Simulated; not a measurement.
A made-up structure of CH2OSSi, singlet:

```csv
atom,x (Å),y (Å),z (Å)
O1,0.8230,-0.2671,-1.7479
S2,1.1420,0.1427,-0.1579
C3,-0.2004,0.3321,0.5891
Si4,-1.6123,0.8550,1.4636
H5,-2.3507,2.0611,1.3360
H6,-1.8234,-0.5539,1.9977
```

It is relaxed with PBE-D4/def2-SVP and then PBE0-D4/def2-TZVP. Atoms count as bonded within 1.22 times the sum of their covalent radii (H–H: 0.88 Å). The end point is not checked to be a true minimum.

Does its bonding change? (Judge from chemistry; the calculation decides.)

Computed: No: no bond forms or breaks.

Where it ends: The first stage lowers the energy by 1.17 eV in 14 steps. It ends as CH₂OSSi ([O][S][C][SiH2]):
```csv
atom,x (Å),y (Å),z (Å)
O1,1.0939,-0.2632,-1.7223
S2,1.1128,0.2113,-0.3357
C3,-0.2707,0.3841,0.3880
Si4,-1.5751,0.6617,1.4055
H5,-2.2550,1.9697,1.4688
H6,-2.1277,-0.3936,2.2763
```

Labels in which every atom is bracketed show which atoms are joined, not bond orders.

For scale, one of the runs: PBE0-D4/def2-TZVP relaxation, 148 basis functions, launched by `dft run in.yaml --threads 2 --pin off --events-out ev --progress --plain --max-ram 4352MiB`. The run took about 27 s on 2 CPU threads of an Arm Neoverse V2 (shared host).
